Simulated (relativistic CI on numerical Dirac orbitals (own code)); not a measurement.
## Level scheme of Cm XCIV

These numbers are calculated, not measured: Dirac-Coulomb-Breit CI, separate exchange-only KLI orbitals for each configuration, model QED (radiative potential, 1s self-energy scaled to tabulated hydrogen-like ionisation energies), unscaled Slater integrals (own radial code, finite nucleus).

Configuration list (outside the closed core 1s2): 2s, 2p, 3s, 3p, 3d, 4s, 4p, 4d, 4f, 5s, 5p, 5d, 5f, 5g. Levels of other configurations are missing.

The lowest level is 2s ²S1/2, with 100 % of that term; Hund's rules for 2s give ²S with J = 1/2, in agreement.

```
No.  Configuration  Term    J   E (eV)    %  Lifetime (s)  jj configuration (%)
  1             2s    ²S  1/2      0.0  100                            2s (100)
  2             2p   ²P°  1/2    305.5  100      5.37e-11           2p1/2 (100)
  3             2p   ²P°  3/2   5469.0  100      7.08e-15           2p3/2 (100)
  4             3s    ²S  1/2  20941.0  100      8.06e-16              3s (100)
  5             3p   ²P°  1/2  21018.7  100      3.81e-16           3p1/2 (100)
  6             3p   ²P°  3/2  22563.3  100      7.94e-16           3p3/2 (100)
  7             3d    ²D  3/2  22573.3  100      1.66e-16           3d3/2 (100)
  8             3d    ²D  5/2  22954.2  100      1.99e-16           3d5/2 (100)
  9             4s    ²S  1/2  28004.4  100      1.25e-15              4s (100)
 10             4p   ²P°  1/2  28034.9  100      6.69e-16           4p1/2 (100)
 11             4p   ²P°  3/2  28677.9  100      1.24e-15           4p3/2 (100)
 12             4d    ²D  3/2  28682.4  100      3.77e-16           4d3/2 (100)
 13             4f   ²F°  5/2  28844.5  100      8.47e-16           4f5/2 (100)
 14             4d    ²D  5/2  28844.7  100      4.58e-16           4d5/2 (100)
 15             4f   ²F°  7/2  28921.2  100      8.99e-16           4f7/2 (100)
 16             5s    ²S  1/2  31171.5  100      2.05e-15              5s (100)
 17             5p   ²P°  1/2  31186.4  100      1.16e-15           5p1/2 (100)
 18             5p   ²P°  3/2  31511.3  100      2.03e-15           5p3/2 (100)
 19             5d    ²D  3/2  31513.6  100      7.21e-16           5d3/2 (100)
 20             5f   ²F°  5/2  31596.8  100      1.61e-15           5f5/2 (100)
 21             5d    ²D  5/2  31596.8  100      8.79e-16           5d5/2 (100)
 22             5g    ²G  7/2  31636.2  100      2.87e-15           5g7/2 (100)
 23             5f   ²F°  7/2  31636.2  100      1.71e-15           5f7/2 (100)
 24             5g    ²G  9/2  31659.3  100      2.94e-15           5g9/2 (100)
```

Energies count from the lowest computed level; ° marks odd parity; lifetimes are radiative, by E1, M1, E2, M2 decay to levels of this space only. Filled j subshells are mostly left out of the jj labels.

The mean weight of the leading LS term, summed over parents, in these 24 levels is 100 %, and that of the leading jj configuration (from the same eigenvectors) 100 %.

At this charge energies of transitions that change n are usually good to better than 1 %, and those within a shell (Δn = 0) to a few per cent.

Time and hardware: the run behind this took 0.66 s (wall time) on one thread (processor not recorded).
